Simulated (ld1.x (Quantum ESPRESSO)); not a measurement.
**PBE PAW dataset for Ra (Z = 88), scalar-relativistic all-electron reference.**

radium (Ra), PAW, made with ld1.x (Quantum ESPRESSO) 7.5 (PBE, scalar-relativistic). Core [Xe] 4f14 5d10, reference 6s2 6p6 6d0 7s1.5 7p0 (charge +0.5). Waves: 6s (bound): rcut 2.15, rcutus 2.50 bohr; 7s (bound): rcut 2.15, rcutus 2.50 bohr; 6p (bound): rcut 2.75, rcutus 3.00 bohr; 7p (bound, empty): rcut 2.75, rcutus 3.00 bohr; 6d (bound, empty): rcut 4.00, rcutus 4.80 bohr; 6d channel at 0.9 Ry: rcut 4.00, rcutus 4.80 bohr. Local part: all-electron potential smoothed inside 3.25 bohr (lloc = -1). Core correction: Bessel-smoothed model core, default radius (core density twice the valence density). Augmentation charge: BESSEL, radius 2.15 bohr.

All-electron outer shells of the reference configuration (PBE, scalar-relativistic, ld1.x):

| shell | level (eV) | outermost node (bohr) | outermost maximum (bohr) |
| --- | --- | --- | --- |
| 5d | -71.93 | 0.46 | 0.88 |
| 6s | -37.68 | 0.86 | 1.53 |
| 6p | -19.26 | 0.98 | 1.84 |
| 7s | -5.42 | 1.99 | 3.95 |
| 6d | -3.61 | 1.22 | 2.92 |
| 7p | -2.75 | 2.54 | 5.33 |

**Question.** Is the overlap operator S = 1 + Σ q|β⟩⟨β| positive definite (Bessel basis up to 400 Ry)?

**Answer.** No: its lowest eigenvalue is -6.766, in the p channel, so the generalised eigenproblem breaks down once the basis is large enough.

Its largest configuration-test error is -54 meV (6s2 6p5 6d0 7s2 7p0). Test run stopped at test 7 of 7 (negative rho).

The ghost test of this file was not conclusive. Its overlap operator is not positive definite in a basis up to 400 Ry (lowest eigenvalue s -0.09, p -6.77), so the file is unfit for use: the generalised eigenproblem breaks down once the basis is large enough, and its test numbers describe a broken file.

Cost: the run behind this took 4.8 s of wall time on one thread (processor not recorded).
